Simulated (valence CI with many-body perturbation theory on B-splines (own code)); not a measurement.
Hyperfine factors and g values of Ac⁵⁶⁺

Computed by configuration interaction combined with many-body perturbation theory (CI+MBPT): five valence electrons over a frozen Dirac-Fock core [Ar] 3d10, radial functions for each j: 11 s, 11 p, 10 d, 8 f, 5 g, 2 h, with the one-electron correlation potential Σ1, the two-electron term Σ2, the three-electron term Σ3, Breit, model QED; selected CI, second order for the rest, scaled by the run's own slope (own B-spline code, finite nucleus).

No measured spectrum was set against this ion. As an estimate, large intervals hold to a few tenths of a per cent, small ones and those within an open d or f shell to about a per cent. Among the levels kept, up to 2100 cm⁻¹ of a level comes from second order outside the variational space, and about a tenth of that is noise between levels of different J, which matters for small intervals.

A/g_I is the dipole constant over the nuclear g factor μ/I (μ in nuclear magnetons, uniformly magnetised nucleus), B/Q the quadrupole constant per barn. Both hold the static response of the core; the bare values leave it out. Large factors of s and p1/2 electrons are usually good to 5 to 10 %; those of open d and f shells near neutrality can be off by tens of per cent, and small factors of p3/2, d and f electrons come from cancelling terms and can be off by a factor of two or in sign, in half-filled shells by more. B is blank for J = 1/2, where it vanishes, and for nearly pure S terms. Energies count from the lowest level.

Levels are named by their leading jj configuration (3d3/2^4 stands for four electrons in 3d with j = 3/2), which in mixed levels can hold well under half, so a name can repeat and another be missing. Letters in brackets count levels of one name in rising energy.

```tsv
Level	E (Ry)	g	A/g_I (MHz)	A/g_I bare	B/Q (MHz/b)	B/Q bare
(4s^2 4p1/2^2 4p3/2) J=3/2	0.000	1.342	119000	114000	247000	240000
(4s^2 4p1/2^2 4d3/2) J=3/2	15.347	0.784	61400	61700	43900	43500
(4s^2 4p1/2 4p3/2^2) J=3/2	18.371	1.458	-154000	-151000	16300	15900
(4s^2 4p1/2 4p3/2^2) J=5/2	18.883	1.192	396000	384000	-323	-288
(4s^2 4p1/2 4p3/2^2) J=1/2	19.545	0.654	1500000	1460000		
(4s^2 4p1/2^2 4d5/2) J=5/2	19.962	1.199	27900	28300	33400	33100
(4s 4p1/2^2 4p3/2^2) J=5/2	28.660	1.465	933000	907000	46900	45700
(4s 4p1/2^2 4p3/2^2) J=1/2	30.123	2.048	4140000	4020000		
(4s 4p1/2^2 4p3/2^2) J=3/2	30.268	1.177	-663000	-645000	-33000	-32200
(4s^2 4p1/2 4p3/2 4d3/2) J=5/2 [a]	33.618	0.959	296000	289000	-26300	-25300
(4s^2 4p1/2 4p3/2 4d3/2) J=3/2 [a]	33.694	0.899	273000	267000	-150000	-146000
(4s^2 4p1/2 4p3/2 4d3/2) J=1/2 [a]	33.700	0.190	625000	613000		
(4s^2 4p1/2 4p3/2 4d3/2) J=7/2	34.154	1.023	290000	283000	276000	270000
(4s^2 4p1/2 4p3/2 4d3/2) J=5/2 [b]	35.565	1.159	-20600	-19800	259000	253000
(4s^2 4p1/2 4p3/2 4d3/2) J=3/2 [b]	35.755	1.194	39400	38000	20900	20000
(4s^2 4p1/2 4p3/2 4d3/2) J=1/2 [b]	35.837	1.695	631000	610000		
(4s^2 4p1/2^2 4f5/2) J=5/2	36.847	0.847	6510	7870	3490	2270
(4s^2 4p1/2 4p3/2 4d5/2) J=7/2 [a]	37.535	1.307	-99200	-96300	273000	267000
(4s^2 4p3/2^3) J=3/2	38.010	1.312	123000	118000	-263000	-256000
(4s^2 4p1/2 4p3/2 4d5/2) J=9/2	38.121	1.184	219000	213000	275000	269000
(4s^2 4p1/2 4p3/2 4d5/2) J=3/2 [a]	38.160	1.343	-243000	-236000	-98300	-95600
(4s^2 4p1/2^2 4f7/2) J=7/2	38.235	1.138	10900	11800	-3010	-4830
(4s^2 4p1/2 4p3/2 4d5/2) J=5/2 [a]	38.350	1.118	311000	304000	-183000	-178000
(4s^2 4p1/2 4p3/2 4d5/2) J=5/2 [b]	39.341	1.281	-113000	-110000	10200	10200
(4s^2 4p1/2 4p3/2 4d5/2) J=7/2 [b]	39.444	1.129	257000	251000	-7980	-7300
(4s^2 4p1/2 4p3/2 4d5/2) J=3/2 [b]	39.692	0.934	457000	447000	26700	26200
(4s^2 4p1/2 4p3/2 4d5/2) J=1/2	39.835	1.213	-499000	-482000		
(4s 4p1/2^2 4p3/2 4d3/2) J=5/2 [a]	43.776	1.258	709000	689000	78200	76000
(4s 4p1/2^2 4p3/2 4d3/2) J=3/2 [a]	43.838	1.272	406000	395000	-209	-632
(4s 4p1/2^2 4p3/2 4d3/2) J=1/2 [a]	43.862	2.363	2270000	2210000		
(4s 4p1/2^2 4p3/2 4d3/2) J=7/2	44.288	1.246	676000	658000	264000	258000
(4s 4p1/2^2 4p3/2 4d3/2) J=3/2 [b]	45.161	1.002	305000	297000	-137000	-133000
(4s 4p1/2^2 4p3/2 4d3/2) J=5/2 [b]	45.760	0.921	-280000	-272000	171000	168000
(4s 4p1/2^2 4p3/2 4d3/2) J=1/2 [b]	45.767	0.545	657000	642000		
(4s 4p1/2 4p3/2^3) J=3/2 [a]	47.523	1.552	786000	764000	-216000	-211000
(4s 4p1/2^2 4p3/2 4d5/2) J=9/2	47.599	1.344	528000	514000	277000	270000
(4s 4p1/2 4p3/2^3) J=5/2	48.361	1.306	1190000	1160000	-291000	-284000
(4s 4p1/2^2 4p3/2 4d5/2) J=5/2 [a]	48.494	1.376	822000	801000	-141000	-137000
(4s 4p1/2^2 4p3/2 4d5/2) J=7/2 [a]	49.000	1.252	285000	278000	160000	156000
(4s 4p1/2^2 4p3/2 4d5/2) J=3/2 [a]	49.071	1.127	-461000	-446000	-136000	-133000
```

Problem. Take the isotope of mass number 227, with I = 3/2, μ = 1.1 μN and Q = 1.74 b. What is the hyperfine structure of (4s^2 4p1/2^2 4d3/2) J=3/2?

Solution. From the table A = 45000 MHz, B = 76400 MHz. Shifts from the centre of gravity in MHz: F = 0: -73200, F = 1: -105000, F = 2: -91000, F = 3: 120000.

Time and hardware: the calculation behind this took 9.5 min of wall time on one thread of Arm Neoverse N1. The host was shared with other jobs, which can slow a run.
